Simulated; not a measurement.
Consider the formal exchange of groups at the In–F bond: `[F][In]([F])[Cl]` + `CC(C)C` → `C[C](C)(C)[In]([F])[Cl]` + H–F.

Calculated with an electronic-structure code (gas phase, PBE0-D4/def2-TZVP geometries, no zero-point term in ΔE). CCSD(T)/CBS adds triple-zeta CCSD(T) − MP2 to the extrapolated MP2 energy (def2 sets, frozen cores). This one scheme is used for every species. DFT in def2-TZVPP. B3LYP here is the variant with VWN-RPA as its local correlation; programs differ in this. HSE06 is defined as in plane-wave codes. def2 core potentials past Kr. For In outer-core shells are correlated without core-valence functions, which leaves a few kJ/mol of doubt a bond.

```json
{"level": "LDA (SPW92)", "ΔE (kcal/mol)": "7.8", "difference from CCSD(T)/CBS": "-2.0"}
{"level": "PBE-D4", "ΔE (kcal/mol)": "10.9", "difference from CCSD(T)/CBS": "1.1"}
{"level": "revPBE-D4", "ΔE (kcal/mol)": "11.4", "difference from CCSD(T)/CBS": "1.6"}
{"level": "BLYP-D4", "ΔE (kcal/mol)": "12.4", "difference from CCSD(T)/CBS": "2.6"}
{"level": "r2SCAN-D4", "ΔE (kcal/mol)": "13.4", "difference from CCSD(T)/CBS": "3.6"}
{"level": "B97M-V", "ΔE (kcal/mol)": "16.8", "difference from CCSD(T)/CBS": "7.0"}
{"level": "B3LYP-D4", "ΔE (kcal/mol)": "12.7", "difference from CCSD(T)/CBS": "2.9"}
{"level": "r2SCANh-D4", "ΔE (kcal/mol)": "13.1", "difference from CCSD(T)/CBS": "3.3"}
{"level": "r2SCAN0-D4", "ΔE (kcal/mol)": "13.0", "difference from CCSD(T)/CBS": "3.2"}
{"level": "HSE06-D4", "ΔE (kcal/mol)": "11.3", "difference from CCSD(T)/CBS": "1.5"}
{"level": "BHLYP-D4", "ΔE (kcal/mol)": "14.2", "difference from CCSD(T)/CBS": "4.4"}
{"level": "CAM-B3LYP-D4", "ΔE (kcal/mol)": "15.1", "difference from CCSD(T)/CBS": "5.3"}
{"level": "ωB97X-V", "ΔE (kcal/mol)": "15.3", "difference from CCSD(T)/CBS": "5.5"}
{"level": "ωB97M-V", "ΔE (kcal/mol)": "13.6", "difference from CCSD(T)/CBS": "3.8"}
{"level": "B2PLYP", "ΔE (kcal/mol)": "14.3", "difference from CCSD(T)/CBS": "4.5"}
{"level": "PBE", "ΔE (kcal/mol)": "13.1", "difference from CCSD(T)/CBS": "3.3"}
{"level": "revPBE", "ΔE (kcal/mol)": "14.7", "difference from CCSD(T)/CBS": "4.9"}
{"level": "BLYP", "ΔE (kcal/mol)": "16.5", "difference from CCSD(T)/CBS": "6.7"}
{"level": "r2SCAN", "ΔE (kcal/mol)": "14.0", "difference from CCSD(T)/CBS": "4.2"}
{"level": "PBE0", "ΔE (kcal/mol)": "13.4", "difference from CCSD(T)/CBS": "3.6"}
{"level": "B3LYP", "ΔE (kcal/mol)": "16.2", "difference from CCSD(T)/CBS": "6.4"}
{"level": "r2SCANh", "ΔE (kcal/mol)": "13.9", "difference from CCSD(T)/CBS": "4.1"}
{"level": "r2SCAN0", "ΔE (kcal/mol)": "13.8", "difference from CCSD(T)/CBS": "4.0"}
{"level": "HSE06", "ΔE (kcal/mol)": "13.2", "difference from CCSD(T)/CBS": "3.4"}
{"level": "CAM-B3LYP", "ΔE (kcal/mol)": "17.3", "difference from CCSD(T)/CBS": "7.5"}
{"level": "RPA@PBE/def2-TZVPP", "ΔE (kcal/mol)": "11.0", "difference from CCSD(T)/CBS": "1.2"}
{"level": "HF/def2-SVP", "ΔE (kcal/mol)": "21.5", "difference from CCSD(T)/CBS": "11.7"}
{"level": "MP2/def2-SVP", "ΔE (kcal/mol)": "16.0", "difference from CCSD(T)/CBS": "6.2"}
{"level": "CCSD/def2-SVP", "ΔE (kcal/mol)": "16.9", "difference from CCSD(T)/CBS": "7.1"}
{"level": "HF/def2-TZVPP", "ΔE (kcal/mol)": "22.8", "difference from CCSD(T)/CBS": "13.0"}
{"level": "MP2/def2-TZVPP", "ΔE (kcal/mol)": "7.9", "difference from CCSD(T)/CBS": "-1.9"}
{"level": "SCS-MP2/def2-TZVPP", "ΔE (kcal/mol)": "11.2", "difference from CCSD(T)/CBS": "1.4"}
{"level": "CCSD/def2-TZVPP", "ΔE (kcal/mol)": "12.0", "difference from CCSD(T)/CBS": "2.2"}
{"level": "CCSD(T)/def2-TZVPP", "ΔE (kcal/mol)": "10.6", "difference from CCSD(T)/CBS": "0.8"}
{"level": "HF/def2-QZVPP", "ΔE (kcal/mol)": "23.6", "difference from CCSD(T)/CBS": "13.8"}
{"level": "MP2/def2-QZVPP", "ΔE (kcal/mol)": "7.7", "difference from CCSD(T)/CBS": "-2.1"}
{"level": "SCS-MP2/def2-QZVPP", "ΔE (kcal/mol)": "11.2", "difference from CCSD(T)/CBS": "1.4"}
{"level": "HF/CBS(def2)", "ΔE (kcal/mol)": "23.7", "difference from CCSD(T)/CBS": "13.9"}
{"level": "MP2/CBS(def2)", "ΔE (kcal/mol)": "7.1", "difference from CCSD(T)/CBS": "-2.7"}
{"level": "CCSD/CBS(def2)", "ΔE (kcal/mol)": "11.2", "difference from CCSD(T)/CBS": "1.4"}
{"level": "CCSD(T)/CBS", "ΔE (kcal/mol)": "9.8", "difference from CCSD(T)/CBS": "0"}
```

Largest T1 diagnostic among the species: 0.016.

In def2-TZVPP, CCSD(T) changes the Hartree–Fock value by −12.2 kcal/mol (the triples alone add −1.4 kcal/mol) and MP2 changes it by −14.9 kcal/mol. At CCSD(T), def2-SVP lies +5.9 kcal/mol from the extrapolated value and def2-TZVPP +0.8 kcal/mol.

CCSD(T)/CBS has its own doubt, a few kJ/mol and more with outer-core shells, so smaller differences from it don't rank the levels.

Wall-clock times of runs on species here (2 to 16 atoms): CCSD(T)/def2-QZVPP single point, 0.75 s on 2 threads; PBE0-D4/def2-TZVPP single point (4 runs), 0.15 to 2.6 s each on 2 to 4 threads, plus one NVIDIA H100 GPU for one of the runs; HSE06-D4/def2-TZVPP single point, 2.1 s on 2 threads; r2SCAN0-D4/def2-TZVPP single point (4 runs), 0.45 to 3.1 s each on 2 to 4 threads, plus one NVIDIA H100 GPU for one of the runs; wB97M-V/def2-TZVPP single point (4 runs), 0.55 to 6.5 s each on 2 to 4 threads, plus one NVIDIA H100 GPU for one of the runs; PBE0-D4/def2-TZVP vibrational analysis (4 runs), 1.2 s to 2.5 min each on 2 to 4 threads, plus one NVIDIA H100 GPU for one of the runs. The processor was Intel Xeon 6975P-C (where recorded). Some hosts and some GPUs were shared, and the program was a development build.
